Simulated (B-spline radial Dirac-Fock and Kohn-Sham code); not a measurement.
**Core-hole lifetimes of Cm³⁺**

System: Cm³⁺, [Rn] 5f7.

Method: a relativistic independent-particle model: LDA orbitals of the hole state, radiative multipoles to third order, Auger rates from the Coulomb interaction with a continuum orbital, Dirac-Fock energies. Computed with a radial B-spline solver.

Partial widths are in eV. Coster-Kronig decay leaves a hole in the same principal shell; its rates are the weakest part of the model, often 1.5 to 2.5 times too large and more for N holes. Holes without an open Auger channel, or with an unreliable SCF state, are not listed.

| hole | radiative | Auger | Coster-Kronig | total | fluorescence yield | lifetime (fs) |
| --- | --- | --- | --- | --- | --- | --- |
| 1s | 108 | 2.22 | 0 | 110 | 0.980 | 0.00599 |
| 2s | 3.06 | 2.30 | 11.5 | 16.9 | 0.181 | 0.0390 |
| 2p1/2 | 5.24 | 3.14 | 2.53 | 10.9 | 0.481 | 0.0604 |
| 2p3/2 | 4.37 | 4.81 | 0 | 9.18 | 0.476 | 0.0717 |
| 3s | 0.151 | 1.75 | 18.1 | 20.0 | 0.00753 | 0.0329 |
| 3p1/2 | 0.161 | 1.85 | 13.4 | 15.4 | 0.0104 | 0.0426 |
| 3p3/2 | 0.181 | 2.67 | 8.61 | 11.5 | 0.0158 | 0.0574 |
| 3d3/2 | 0.241 | 3.67 | 0.354 | 4.27 | 0.0565 | 0.154 |
| 3d5/2 | 0.222 | 3.95 | 0 | 4.17 | 0.0532 | 0.158 |
| 4s | 0.00948 | 0.514 | 13.3 | 13.8 | 0.000688 | 0.0478 |
| 4p1/2 | 0.0115 | 0.555 | 11.5 | 12.1 | 0.000956 | 0.0546 |
| 4p3/2 | 0.00800 | 0.635 | 8.08 | 8.72 | 0.000918 | 0.0755 |
| 4d3/2 | 0.00544 | 0.758 | 5.03 | 5.79 | 0.000939 | 0.114 |
| 4d5/2 | 0.00418 | 0.867 | 5.53 | 6.40 | 0.000653 | 0.103 |
| 4f5/2 | 0.000182 | 0.476 | 0 | 0.477 | 0.000383 | 1.38 |
| 4f7/2 | 0.000163 | 0.554 | 0 | 0.554 | 0.000295 | 1.19 |
